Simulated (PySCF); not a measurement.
Isomers of C7H10FP, mass 144.050 u with the commonest isotopes. Level of theory: PBE0/pcSseg-1 in PySCF (dipole) on a GFN2-xTB geometry, gas phase. One conformer each, none proved a minimum here; rigid rotors.

Question: Order these by dipole moment, largest first.
A. `[CH2:1]=[CH:2][CH2:3][P:4]1[CH2:5][CH:6]=[C:7]([F:8])[CH2:9]1` with C1–C2–C3–P4 112°, C2–C3–P4–C5 -165°, C3–P4–C5–C6 80°, P4–C5–C6–C7 13°, C6–C7–C9–P4 -13°, C3–P4–C9–C7 -80°
B. `[CH2:1]=[CH:2][C:3]1=[C:4]([F:5])[CH2:6][CH2:7][P:8]1[CH3:9]` with C1–C2–C3–C4 -179°, C3–C4–C6–C7 -13°, C4–C6–C7–P8 19°, C6–C7–P8–C9 80°, C2–C3–P8–C7 -170°
C. `[CH2:1]=[CH:2][P:3]=[C:4]=[C:5]([F:6])[CH:7]([CH3:8])[CH3:9]` with C1–C2–P3–C4 180°, C4–C5–C7–C8 -117°
D. `[CH2:1]=[C:2]([CH3:3])[P:4]1[CH2:5][CH2:6][CH:7]=[C:8]1[F:9]` with C1–C2–P4–C5 -57°, C2–P4–C5–C6 -75°, P4–C5–C6–C7 -26°, C5–C6–C7–C8 18°, C2–P4–C8–C7 88°
E. `[CH3:1]/[C:2]([F:3])=[P:4]/[C:5]1=[CH:6][CH2:7][CH2:8][CH2:9]1` with C2–P4–C5–C6 -166°, C5–C6–C7–C8 12°, C6–C7–C8–C9 -19°, C7–C8–C9–C5 18°, P4–C5–C9–C8 167°

Answer: D (2.41 D), C (1.98 D), B (1.70 D), A (1.08 D), E (0.27 D).

Question: Order these by rotational constant B, smallest first.
A. `[CH2:1]=[CH:2][CH2:3][P:4]1[CH2:5][CH:6]=[C:7]([F:8])[CH2:9]1` with C1–C2–C3–P4 112°, C2–C3–P4–C5 -165°, C3–P4–C5–C6 80°, P4–C5–C6–C7 13°, C6–C7–C9–P4 -13°, C3–P4–C9–C7 -80°
B. `[F:1][C:2]1=[CH:3][CH2:4][CH2:5][P:6]1[CH:7]1[CH2:8][CH2:9]1` with C5–P6–C7–C8 -172°, C2–C3–C4–C5 12°, C3–C4–C5–P6 -18°, C4–C5–P6–C7 -81°, P6–C7–C8–C9 108°
C. `[CH2:1]=[C:2]([CH3:3])[P:4]1[CH2:5][CH2:6][CH:7]=[C:8]1[F:9]` with C1–C2–P4–C5 -57°, C2–P4–C5–C6 -75°, P4–C5–C6–C7 -26°, C5–C6–C7–C8 18°, C2–P4–C8–C7 88°
D. `[CH2:1]=[CH:2][P:3]=[C:4]=[C:5]([F:6])[CH:7]([CH3:8])[CH3:9]` with C1–C2–P3–C4 180°, C4–C5–C7–C8 -117°
E. `[CH2:1]=[CH:2][C:3]1=[C:4]([F:5])[CH2:6][CH2:7][P:8]1[CH3:9]` with C1–C2–C3–C4 -179°, C3–C4–C6–C7 -13°, C4–C6–C7–P8 19°, C6–C7–P8–C9 80°, C2–C3–P8–C7 -170°
F. `[CH3:1]/[C:2]([F:3])=[P:4]/[C:5]1=[CH:6][CH2:7][CH2:8][CH2:9]1` with C2–P4–C5–C6 -166°, C5–C6–C7–C8 12°, C6–C7–C8–C9 -19°, C7–C8–C9–C5 18°, P4–C5–C9–C8 167°

Answer: D (592.3 MHz), F (801.8 MHz), A (1088 MHz), B (1148 MHz), C (1369 MHz), E (1492 MHz).

Question: Order these by rotational constant C, largest first.
A. `[CH2:1]=[CH:2][P:3]=[C:4]=[C:5]([F:6])[CH:7]([CH3:8])[CH3:9]` with C1–C2–P3–C4 180°, C4–C5–C7–C8 -117°
B. `[CH3:1]/[C:2]([F:3])=[P:4]/[C:5]1=[CH:6][CH2:7][CH2:8][CH2:9]1` with C2–P4–C5–C6 -166°, C5–C6–C7–C8 12°, C6–C7–C8–C9 -19°, C7–C8–C9–C5 18°, P4–C5–C9–C8 167°
C. `[CH2:1]=[C:2]([CH3:3])[P:4]1[CH2:5][CH2:6][CH:7]=[C:8]1[F:9]` with C1–C2–P4–C5 -57°, C2–P4–C5–C6 -75°, P4–C5–C6–C7 -26°, C5–C6–C7–C8 18°, C2–P4–C8–C7 88°
D. `[CH2:1]=[CH:2][CH2:3][P:4]1[CH2:5][CH:6]=[C:7]([F:8])[CH2:9]1` with C1–C2–C3–P4 112°, C2–C3–P4–C5 -165°, C3–P4–C5–C6 80°, P4–C5–C6–C7 13°, C6–C7–C9–P4 -13°, C3–P4–C9–C7 -80°
E. `[CH2:1]=[CH:2][C:3]1=[C:4]([F:5])[CH2:6][CH2:7][P:8]1[CH3:9]` with C1–C2–C3–C4 -179°, C3–C4–C6–C7 -13°, C4–C6–C7–P8 19°, C6–C7–P8–C9 80°, C2–C3–P8–C7 -170°

Answer: C (1005 MHz), E (888.1 MHz), D (822.7 MHz), B (663.2 MHz), A (570.3 MHz).

```csv
SMILES,point group,Ia (u·Å²),Ib (u·Å²),Ic (u·Å²),κ,μa (D),μb (D),μc (D)
C/C(F)=P/C1=CCCC1,C1,152.52,630.28,762.00,-0.90,0.03,0.26,0.07
C=C(C)P1CCC=C1F,C1,285.23,369.09,502.71,-0.05,0.35,1.71,1.66
C=CP=C=C(F)C(C)C,C1,178.94,853.27,886.16,-0.98,0.04,1.62,1.14
C=CC1=C(F)CCP1C,C1,327.08,338.75,569.03,0.84,1.10,1.10,0.69
C=CCP1CC=C(F)C1,C1,265.48,464.31,614.31,-0.51,0.39,0.80,0.61
FC1=CCCP1C1CC1,C1,245.29,440.28,575.07,-0.54,0.07,2.10,1.39
```

Cost: 6 timed runs behind this (PBE0/pcSseg-1 NMR shielding; inputs of 19 atoms) needed 28 s to 2.8 min of wall time each (median 55 s), on one thread of Arm Neoverse N1 or Arm Neoverse V2 (where recorded). Some hosts were shared with other jobs, which can slow a run.
